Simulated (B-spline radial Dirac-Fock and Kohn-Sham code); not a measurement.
# Scattering functions of Gd

System: atomic gadolinium in the configuration [Xe] 4f7 6s2 6p1 (an excited configuration).

Level of theory: Dirac-Fock orbitals of the configuration average with a finite nucleus; a radial atomic solver. f₀ is the Fourier transform of the spherical electron density, S the Waller-Hartree incoherent function, and s = sin θ/λ. The electron scattering factor follows from the Mott-Bethe formula f_e = 0.023934 Å⁻¹·(Z − f₀)/s².

```
s (Å⁻¹)      f₀       S  f_e (Å)
      0  64.000   0.000        –
   0.05  62.356   2.072   15.742
    0.1  59.074   5.144   11.790
   0.15  55.761   7.772    8.764
    0.2  52.516  10.274    6.871
   0.25  49.250  12.648    5.648
    0.3  46.044  14.887    4.775
   0.35  43.017  17.008    4.100
    0.4  40.242  18.987    3.554
   0.45  37.731  20.794    3.105
    0.5  35.461  22.429    2.732
    0.6  31.511  25.310    2.160
    0.7  28.168  27.872    1.750
    0.8  25.324  30.234    1.446
    0.9  22.937  32.433    1.213
      1  20.972  34.490    1.030
    1.1  19.375  36.412    0.883
    1.2  18.075  38.198    0.763
    1.4  16.072  41.321    0.585
    1.6  14.477  43.849    0.463
    1.8  13.022  45.885    0.377
      2  11.629  47.566    0.313
    2.5   8.611  50.824    0.212
      3   6.610  53.258    0.153
    3.5   5.487  55.149    0.114
      4   4.830  56.648    0.089
      5   3.898  58.830    0.058
      6   3.057  60.264    0.041
```

f₀ starts at the number of electrons, 64, and has fallen to half at s ≈ 0.59 Å⁻¹. The sum of ⟨r²⟩ over the electrons is 101.6 bohr². It fixes the forward electron scattering factor, f_e(0) = (a₀/3)Σ⟨r²⟩ = 17.916 Å.

Values without a named source are computed, but for edge energies of neutral atoms, which are taken from tables.
